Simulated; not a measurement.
Reactions of C$_{2}$H$_{9}$BOSi (`CBC[SiH2]O`).

Isolated molecules relaxed with PBE0-D4/def2-TZVP; ΔE leaves out vibrations. CBS: MP2 limit from def2 TZ/QZ plus the TZ coupled-cluster correction, frozen cores. This one scheme is used for every species. DFT in def2-TZVPP. Elements past krypton have def2 core potentials. For Cd, Ga, Se, Sn outer-core shells are correlated without core-valence functions, which leaves a few kJ/mol of doubt a bond. Scalar relativity is left out up to krypton. Each species was taken in one conformer, which may not be the lowest. Close contacts that the SMILES don't draw, and that count in the energies: Se···B 2.35 Å in `CBC[SeH]`.

| reaction | ωB97X-V (kJ/mol) | MP2/CBS(def2) (kJ/mol) | PBE0-D4 (kJ/mol) |
| --- | --- | --- | --- |
| `CBC[SiH2]O` + `C[CH](F)[AlH2]` → `CB[CH](F)[AlH2]` + `CC[SiH2]O` | 9 | 3 | -5 |
| `CBC[SiH2]O` + H–F → `CBF` + `C[SiH2]O` | -135 | -122 | -126 |
| `CBC[SiH2]O` + `[CH3][SnH2][GaH2]` → `C[BH][SnH2][GaH2]` + `CC[SiH2]O` | 59 | 62 | 55 |
| `CBC[SiH2]O` + `[F][Al]([SiH3])[SH]` → `BC[SiH2]O` + `C[S][Al]([F])[SiH3]` | 74 | 73 | 75 |
| `CBC[SiH2]O` + `[SiH3][SeH]` → `O[SiH2][Se][SiH3]` + `CBC` | -56 | -64 | -60 |
| `CBC[SiH2]O` + `NBN` → `CBNBN` + `C[SiH2]O` | -104 | -104 | -102 |
| `CBC[SiH2]O` + `NC=O` → `O=CN[SiH2]O` + `CBC` | -57 | -58 | -50 |
| `CBC[SiH2]O` + H₂Se → `CBC[SeH]` + silanol | 49 | 37 | 42 |
| `CBC[SiH2]O` + `O[SiH2][SiH2]Cl` → `O[SiH2][SiH2][SiH2]Cl` + `CBCO` | 193 | 219 | 183 |
| `CBC[SiH2]O` + `[CH3][Cd][SH]` → `CBC[SiH2]C` + `[OH][Cd][SH]` | 67 | 75 | 68 |

Question: Give the CCSD(T)/CBS values in the same order. (Estimate.)

Answer: Computed: 4, -126, 58, 73, -59, -106, -59, 42, 203, 69 kJ/mol.

Largest T1 diagnostic: 0.016, for `NC=O`.

Wall-clock times of runs on species here (2 to 16 atoms): PBE0-D4/def2-TZVPP single point (28 runs), 0.15 to 12 s each on 2 to 4 threads, plus one NVIDIA H100 GPU for one of the runs; PBE0-D4/def2-TZVP vibrational analysis (22 runs), 1.2 s to 4.2 min each on 2 to 4 threads, plus one NVIDIA H100 GPU for one of the runs. They ran on various AMD EPYC, Arm Neoverse and Intel Xeon processors (where recorded). Some hosts and some GPUs were shared, so the times are rough. The program was a development build.
